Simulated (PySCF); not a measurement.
How PBE and PBE0 compare on the dipole moment of molecules with a metal or metalloid centre.

Values in D, from PySCF. Where two bases are given, the first is that of PBE. PBE0 is a level with its own limits.

```json
[
 {"system": "In(Me)(OMe)(NH2) singlet", "basis": "def2-TZVP", "PBE": "2.26", "PBE0": "2.39", "PBE − PBE0": "-0.13"},
 {"system": "Zn(tBu)(SMe) singlet", "basis": "def2-SVP", "PBE": "2.26", "PBE0": "2.37", "PBE − PBE0": "-0.10"},
 {"system": "In(All)2(H) singlet", "basis": "def2-SVP", "PBE": "0.48", "PBE0": "0.54", "PBE − PBE0": "-0.06"},
 {"system": "Si(Me)(OAc)(OMe)2 singlet", "basis": "def2-SVP", "PBE": "2.00", "PBE0": "2.16", "PBE − PBE0": "-0.16"},
 {"system": "Al(Cl)(F)(SiH3) singlet", "basis": "def2-TZVP", "PBE": "1.72", "PBE0": "1.80", "PBE − PBE0": "-0.08"},
 {"system": "Be(F)(Et) singlet", "basis": "def2-TZVP", "PBE": "1.31", "PBE0": "1.38", "PBE − PBE0": "-0.08"},
 {"system": "N[SiH2][SiH2][SiH](Cl)Cl singlet", "basis": "def2-TZVP", "PBE": "2.52", "PBE0": "2.56", "PBE − PBE0": "-0.03"},
 {"system": "[CH3][Al]([CH3])[CH2][Ge]([Cl])([Cl])[Cl] singlet", "basis": "def2-TZVP", "PBE": "1.14", "PBE0": "1.18", "PBE − PBE0": "-0.04"},
 {"system": "Mg(Cl)(iPr) singlet", "basis": "def2-TZVP", "PBE": "2.42", "PBE0": "2.39", "PBE − PBE0": "0.03"},
 {"system": "Se(Br)(OH) singlet", "basis": "def2-TZVP", "PBE": "1.71", "PBE0": "1.73", "PBE − PBE0": "-0.03"},
 {"system": "Sn(F)2(Cl)(OH) singlet", "basis": "def2-TZVP", "PBE": "1.47", "PBE0": "1.47", "PBE − PBE0": "-0.01"},
 {"system": "OB(O)c1cc[c]([GeH3])cc1 singlet", "basis": "def2-SVP", "PBE": "1.79", "PBE0": "2.09", "PBE − PBE0": "-0.30"},
 {"system": "Mg(SeH)(GeH3) singlet", "basis": "def2-TZVP", "PBE": "0.63", "PBE0": "0.71", "PBE − PBE0": "-0.08"},
 {"system": "B(Me)(OMe)(SH) singlet", "basis": "def2-TZVP", "PBE": "0.13", "PBE0": "0.07", "PBE − PBE0": "0.06"},
 {"system": "Al(Me)(NH2)(NMe2) singlet", "basis": "def2-SVP", "PBE": "0.87", "PBE0": "0.82", "PBE − PBE0": "0.05"},
 {"system": "Cd(SiH3)2 singlet", "basis": "def2-TZVP", "PBE": "0.00", "PBE0": "0.00", "PBE − PBE0": "0.00"},
 {"system": "C[SiH](C)S[Si](C)(O)O singlet", "basis": "def2-SVP", "PBE": "1.40", "PBE0": "1.41", "PBE − PBE0": "-0.01"},
 {"system": "OB(O)[O][Al]([OH])[OH] singlet", "basis": "def2-TZVP", "PBE": "4.34", "PBE0": "4.46", "PBE − PBE0": "-0.13"},
 {"system": "Se(H)(OMe) singlet", "basis": "def2-TZVP", "PBE": "1.37", "PBE0": "1.46", "PBE − PBE0": "-0.09"},
 {"system": "Si(H)(Me)(NH2)(NMe2) singlet", "basis": "def2-SVP", "PBE": "1.08", "PBE0": "1.03", "PBE − PBE0": "0.05"},
 {"system": "Si(CCH)(Me)2(NMe2) singlet", "basis": "def2-SVP", "PBE": "0.50", "PBE0": "0.47", "PBE − PBE0": "0.03"},
 {"system": "Be(tBu)(OSiH3) singlet", "basis": "def2-SVP", "PBE": "0.69", "PBE0": "0.64", "PBE − PBE0": "0.05"},
 {"system": "Al(Me)(Et)2 singlet", "basis": "def2-SVP", "PBE": "0.14", "PBE0": "0.14", "PBE − PBE0": "0.00"},
 {"system": "[CH3][Al]([CH3])[O][Si](C)(C)O singlet", "basis": "def2-SVP", "PBE": "1.34", "PBE0": "1.45", "PBE − PBE0": "-0.11"}
]
```

The mean difference from PBE0 is -0.05 D (median -0.04) and the mean absolute one 0.07 D (median 0.05); PBE lies above in 7 and below in 17 of 24 cases. It is closest for Cd(SiH3)2 singlet (0.00), Al(Me)(Et)2 singlet (0.00), Sn(F)2(Cl)(OH) singlet (-0.01) and furthest off for OB(O)c1cc[c]([GeH3])cc1 singlet (-0.30), Si(Me)(OAc)(OMe)2 singlet (-0.16), In(Me)(OMe)(NH2) singlet (-0.13).
